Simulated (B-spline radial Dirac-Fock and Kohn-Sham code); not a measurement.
**Conversion-electron coefficients: Mc, 1320 keV**

Z = 115 (moscovium), transition energy 1320 keV. These are calculated numbers from a radial B-spline solver; the model is a Dirac-Hartree-Slater potential of the neutral atom with a Latter tail (no hole, which puts coefficients of high multipoles low close above an edge), finite nucleus with surface currents. Subshells that would emit electrons below 1 keV are left out, and so is internal pair formation.

```
subshell  electron energy (keV)        E1        E5        M2        M4        M5
       K                1113.39   0.00463    0.0955     0.188     0.326     0.427
      L1                1277.33  0.000819    0.0467    0.0488     0.123     0.196
      L2                1278.22  0.000201    0.0734    0.0132    0.0489    0.0909
      L3                1290.98  3.13e-05   0.00292  0.000338   0.00950    0.0297
      M1                1308.45  0.000196    0.0135    0.0125    0.0337    0.0557
      M2                1308.93  5.46e-05    0.0223   0.00378    0.0146    0.0278
      M3                1312.03  9.46e-06  0.000993  0.000109   0.00326    0.0104
      M4                1312.83  1.16e-07  0.000111  2.36e-06  9.11e-05  0.000337
      M5                1313.34  1.72e-07  1.06e-05  2.69e-07  1.01e-05  6.73e-05
   total                          0.00605     0.271     0.274     0.581     0.878
```

**Question.** For a pure E5 transition, what fraction of decays emits a photon?

**Answer.** 1/(1 + α) = 0.787 with the total α = 0.271; the total includes the outer subshells that are not listed, and pair formation is not counted.
